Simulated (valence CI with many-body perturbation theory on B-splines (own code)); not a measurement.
# Hyperfine factors and g values of Ac XXVII

Calculated by configuration interaction combined with many-body perturbation theory (CI+MBPT): three valence electrons over a frozen Dirac-Fock core [Kr] 4d10 4f14, a basis of 11 s, 11 p, 9 d, 7 f, 5 g, 2 h, 1 i functions for each j, with the one-electron correlation potential Σ1, the two-electron term Σ2, the three-electron term Σ3, Breit, model QED; selected CI, second order for the rest (own B-spline code, finite nucleus).

The last digits are not significant, and no measured levels were compared; by estimate large intervals hold to a few tenths of a per cent, small ones and those within an open d or f shell to about a per cent. The list stops below the first excitations out of the core.

A/g_I is the dipole constant over the nuclear g factor μ/I (μ in nuclear magnetons, uniformly magnetised nucleus), B/Q the quadrupole constant per barn. Both hold the static response of the core; the bare values leave it out. Large factors of s and p1/2 electrons are usually good to 5 to 10 %; those of open d and f shells near neutrality can be off by tens of per cent, and small factors of p3/2, d and f electrons come from cancelling terms and can be off by a factor of two or in sign, in half-filled shells by more. B is blank for J = 1/2, where it vanishes, and for nearly pure S terms. Energies count from the lowest level.

Levels are named by their leading jj configuration (3d3/2^4 stands for four electrons in 3d with j = 3/2), which in mixed levels can hold well under half, so a name can repeat and another be missing. Letters in brackets count levels of one name in rising energy.

| Level | E (cm⁻¹) | g | A/g_I (MHz) | A/g_I bare | B/Q (MHz/b) | B/Q bare |
| --- | --- | --- | --- | --- | --- | --- |
| (5s^2 5p1/2) J=1/2 | 0 | 0.663 | 329000 | 315000 |  |  |
| (5s^2 5p3/2) J=3/2 | 452290 | 1.332 | 25500 | 23300 | 56000 | 52800 |
| (5s 5p1/2^2) J=1/2 | 487480 | 2.187 | 988000 | 945000 |  |  |
| (5s 5p1/2 5p3/2) J=3/2 [a] | 880210 | 1.658 | 224000 | 213000 | 45900 | 43300 |
| (5s 5p1/2 5p3/2) J=5/2 | 918890 | 1.361 | 281000 | 268000 | 36800 | 34700 |
| (5s 5p1/2 5p3/2) J=3/2 [b] | 970130 | 0.987 | -1490 | -2160 | 38100 | 36000 |
| (5s 5p1/2 5p3/2) J=1/2 | 978060 | 1.239 | -368000 | -354000 |  |  |

Task: Take the isotope of mass number 227, with I = 3/2, μ = 1.1 μN and Q = 1.74 b. What is the hyperfine structure of (5s^2 5p1/2) J=1/2?

Result: From the table A = 241000 MHz. Shifts from the centre of gravity in MHz: F = 1: -301000, F = 2: 181000.

The run behind this took 74 s (wall time) on one thread of Arm Neoverse V2. The host was shared, so the time is rough.
